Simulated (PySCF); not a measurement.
C3H4, triplet, geometry from GFN2-xTB (a higher spin typed on purpose: for a closed-shell molecule this is an excited state); MN15/3-21G run with PySCF.

This input is right and runs as meant.

Input for PySCF:
```python
from pyscf import gto, scf, dft

mol = gto.Mole()
mol.atom = '''
    C     1.276646   -0.070834    0.004906
    C    -0.005771    0.282904    0.170940
    C    -1.273840   -0.066714   -0.088017
    H     1.579451   -0.970743   -0.528208
    H     2.082339    0.528773    0.397807
    H    -2.104050    0.535536    0.245284
    H    -1.539950   -0.965704   -0.641858
'''
mol.basis = '3-21g'
mol.charge = 0
mol.spin = 2
mol.verbose = 4
mol.build()

mf = dft.UKS(mol)
mf.xc = 'mn15'
mf.kernel()
```

It converges to -115.60461 Eh.

Edit:
```diff
-mf = dft.UKS(mol)
+mf = dft.RKS(mol)
 mf.xc = 'mn15'
```

### Question
Predict the outcome of the edited job.

### Answer
A restricted method was typed for an open shell. The run ends without an error, but with the result of another method (restricted open-shell): -115.60301 Eh against -115.60461 Eh for the correct input (1.00 kcal/mol). Signs: <S^2> 2.00 in place of 2.01.

Edit:
```diff
 mf.xc = 'mn15'
+mf.max_cycles = 200
+mf.conv_tol = 1e-2
 mf.kernel()
```

### Question
What happens when this is run?

### Answer
mf.max_cycles is no attribute (max_cycle is), and conv_tol is loose. The run ends without an error, but with the wrong result: -115.60445 Eh against -115.60461 Eh for the correct input (0.100 kcal/mol).

Edit:
```diff
 mf.xc = 'mn15'
-mf.kernel()
+mf.kernel
+print('E =', mf.e_tot)
```

### Question
What happens when this is run?

### Answer
mf.kernel was named but not called. No SCF is run; the script ends without an error and prints an energy of 0.

Edit:
```diff
 mf.xc = 'mn15'
+mf.disp = 'd3-bj'
 mf.kernel()
```

### Question
Predict the outcome of the edited job.

### Answer
The dispersion key is misspelt. The program stops before any SCF cycle: `ValueError: Unknown dispersion version d3-bj.`.
